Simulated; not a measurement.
Results of a calculation; reference values are marked as such.
All-electron atom: the curium ion Cm+ in [Xe] 4f14 5d10 5f8 6s1 6p6 7s2 (not the ground configuration). Code: a radial shooting solver on a logarithmic mesh with Libxc functionals. Model: scalar-relativistic Kohn-Sham, B86b exchange with PBE correlation, spin-polarised, spherical densities, finite nucleus; open shells are filled with parallel spins first (spin-orbit coupling, left out, can overturn this in heavy ions); Fermi nuclear charge, rms radius 5.8153 fm.

Unscreened Slater integrals over Kohn-Sham orbitals (hartree). They are taken over the spin-up orbitals. Empty in this configuration: 6d.

| integral | value |
|---|---|
| F0(7s,7s) | 0.26287 |
| F0(7s,5f) | 0.33090 |
| G3(7s,5f) | 0.020237 |
| F0(7s,6p) | 0.32025 |
| G1(7s,6p) | 0.032861 |
| F0(7s,6s) | 0.32796 |
| G0(7s,6s) | 0.013388 |
| F0(7s,6d) | 0.29013 |
| G2(7s,6d) | 0.11151 |
| F0(5f,5f) | 0.75176 |
| F2(5f,5f) | 0.37168 |
| F4(5f,5f) | 0.24175 |
| F6(5f,5f) | 0.17711 |
| F0(5f,6p) | 0.60845 |
| F2(5f,6p) | 0.27264 |
| G2(5f,6p) | 0.18325 |
| G4(5f,6p) | 0.13482 |
| F0(5f,6s) | 0.69943 |
| G3(5f,6s) | 0.22369 |
| F0(5f,6d) | 0.42563 |
| F2(5f,6d) | 0.13654 |
| F4(5f,6d) | 0.072057 |
| G1(5f,6d) | 0.077887 |
| G3(5f,6d) | 0.058229 |
| G5(5f,6d) | 0.043823 |
| F0(6p,6p) | 0.54284 |
| F2(6p,6p) | 0.29688 |
| F0(6p,6s) | 0.59385 |
| G1(6p,6s) | 0.36716 |
| F0(6p,6d) | 0.40535 |
| F2(6p,6d) | 0.18578 |
| G1(6p,6d) | 0.19739 |
| G3(6p,6d) | 0.12340 |
| F0(6s,6s) | 0.67020 |
| F0(6s,6d) | 0.42200 |
| G2(6s,6d) | 0.092608 |
| F0(6d,6d) | 0.34107 |
| F2(6d,6d) | 0.17812 |
| F4(6d,6d) | 0.11752 |

Derived for the open shells (J is the average intra-shell exchange parameter used in DFT+U). 5f: F4/F2 = 0.650, F6/F2 = 0.476, J = (286 F2 + 195 F4 + 250 F6)/6435 = 0.03073 hartree.

Timing: the run behind this took 0.49 s (wall time) on one thread (processor not recorded).
